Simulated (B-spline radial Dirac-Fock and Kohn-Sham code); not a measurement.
# Form factor and incoherent scattering function of Zr³⁶⁺

System: the Zr³⁶⁺ ion, [He] 2s2.

Input of the calculation (task.json; shells as n, l, electrons):

```json
{"items": [{
  "Z": 40,
  "q": 36,
  "cfg": [[1, 0, 2], [2, 0, 2]],
  "A": 90,
  "rrms": 4.2694,
  "do": ["scatter"],
  "s": [0.0, 0.09, 0.11, 0.13, 0.16, 0.2, 0.25, 0.3, 0.37, 0.45, 0.56, 0.68, 0.84, 1.02, 1.26, 1.54, 1.89, 2.32, 2.84, 3.49, 4.28, 5.24, 6.43],
  "pz": [0, 0.1, 0.2, 0.3, 0.4, 0.5, 0.6, 0.8, 1.0, 1.2, 1.4, 1.6, 1.8, 2.0, 2.5, 3.0, 4.0, 5.0, 7.0, 10.0, 15.0, 20.0, 30.0, 40.0, 60.0, 100.0],
  "hv_scatter": [5000, 8047.8, 10000, 17479.3, 30000, 50000, 200000, 500000]
}]}
```

Command: `python xray_run.py task.json out`

Method: Dirac-Fock orbitals of the configuration average with a finite nucleus. Computed with a radial atomic solver. f₀ is the Fourier transform of the spherical electron density, S the Waller-Hartree incoherent function, and s = sin θ/λ.

```
s (Å⁻¹)     f₀      S
      0  4.000  0.000
   0.09  3.997  0.007
   0.11  3.995  0.010
   0.13  3.993  0.014
   0.16  3.989  0.022
    0.2  3.983  0.034
   0.25  3.974  0.052
    0.3  3.962  0.075
   0.37  3.943  0.113
   0.45  3.916  0.165
   0.56  3.871  0.250
   0.68  3.813  0.359
   0.84  3.721  0.524
   1.02  3.600  0.729
   1.26  3.419  1.015
   1.54  3.187  1.338
   1.89  2.889  1.692
   2.32  2.541  2.021
   2.84  2.181  2.281
   3.49  1.847  2.482
   4.28  1.591  2.668
   5.24  1.408  2.883
   6.43  1.249  3.136
```

f₀ starts at the number of electrons, 4, and has fallen to half at s ≈ 3.19 Å⁻¹. The sum of ⟨r²⟩ over the electrons is 0.05728 bohr².
